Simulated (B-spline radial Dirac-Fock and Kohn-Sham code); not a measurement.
# X-ray scattering factor of Bh⁴⁺

System: the Bh⁴⁺ ion, 1s2 2s2 2p6 3s2 3p6 3d10 4s2 4p6 4d10 4f14 5s2 5p6 5d10 5f14 6s2 6p6 6d3 (predicted ground configuration).

Calculated with a B-spline atomic structure program, using Dirac-Fock densities. f₀ is the Fourier transform of the spherical electron density, S the Waller-Hartree incoherent function, and s = sin θ/λ. The electron scattering factor follows from the Mott-Bethe formula f_e = 0.023934 Å⁻¹·(Z − f₀)/s².

```csv
s (Å⁻¹),f₀,S,f_e (Å)
0,103.000,0.000,–
0.05,102.147,0.874,46.456
0.1,99.728,3.166,17.404
0.15,96.101,6.173,11.594
0.2,91.713,9.305,9.147
0.25,86.979,12.294,7.667
0.3,82.209,15.098,6.593
0.35,77.605,17.752,5.743
0.4,73.274,20.290,5.045
0.45,69.265,22.725,4.460
0.5,65.587,25.055,3.965
0.6,59.166,29.388,3.180
0.7,53.821,33.346,2.598
0.8,49.345,37.015,2.156
0.9,45.560,40.430,1.815
1,42.323,43.599,1.548
1.1,39.519,46.552,1.335
1.2,37.048,49.323,1.163
1.4,32.810,54.360,0.906
1.6,29.173,58.641,0.728
1.8,25.944,62.151,0.599
2,23.086,65.057,0.502
2.5,17.699,70.920,0.342
3,14.577,75.845,0.246
3.5,12.733,80.033,0.184
4,11.312,83.414,0.143
5,8.723,88.155,0.094
6,6.741,91.320,0.067
```

f₀ starts at the number of electrons, 103, and has fallen to half at s ≈ 0.75 Å⁻¹. The sum of ⟨r²⟩ over the electrons is 46.93 bohr². For an ion f_e diverges as s goes to zero, because of the net charge.
